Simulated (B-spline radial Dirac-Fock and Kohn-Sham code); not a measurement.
# Elastic scattering of 28.1 keV positrons by the Rf atom

Model: relativistic (Dirac) partial waves in the static field of the Dirac-Fock atom, without polarisation or absorption potentials. Program: an atomic code on a B-spline grid.

Input file task.json (cfg lists n, l and occupation; rrms is the nuclear radius in fm):

```json
{"items": [{
  "Z": 104,
  "q": 0,
  "cfg": [[1, 0, 2], [2, 0, 2], [2, 1, 6], [3, 0, 2], [3, 1, 6], [3, 2, 10], [4, 0, 2], [4, 1, 6], [4, 2, 10], [4, 3, 14], [5, 0, 2], [5, 1, 6], [5, 2, 10], [5, 3, 14], [6, 0, 2], [6, 1, 6], [6, 2, 2], [7, 0, 2]],
  "A": 267,
  "rrms": 5.9532,
  "do": "elastic",
  "energies": [[28100.0, 1]],
  "theta": [5, 10, 15, 20, 25, 30, 35, 40, 45, 50, 55, 60, 65, 70, 75, 80, 85, 90, 95, 100, 105, 110, 115, 120, 125, 130, 135, 140, 145, 150, 155, 160, 165, 170, 175]
}]}
```

Launch: `python xray2_run.py task.json out`

```
θ (°)  dσ/dΩ (Å²/sr)
    5           3.42
   10          0.416
   15          0.118
   20         0.0462
   25         0.0226
   30         0.0126
   35        0.00767
   40        0.00495
   45        0.00335
   50        0.00235
   55        0.00171
   60        0.00128
   65       0.000989
   70       0.000779
   75       0.000626
   80       0.000513
   85       0.000427
   90       0.000360
   95       0.000309
  100       0.000268
  105       0.000235
  110       0.000208
  115       0.000187
  120       0.000169
  125       0.000155
  130       0.000143
  135       0.000133
  140       0.000124
  145       0.000118
  150       0.000112
  155       0.000108
  160       0.000104
  165       0.000101
  170       9.97e-05
  175       9.86e-05
```

The total elastic cross section is 0.609 Å², the first transport cross section 0.00854 Å² and the second, weighted with (3/2) sin²θ, 0.0192 Å². The mean deflection is ⟨1 − cos θ⟩ = 0.0140, and 0.19 % of the collisions scatter beyond 90°.

Values without a named source are computed, but for edge energies of neutral atoms, which are taken from tables.
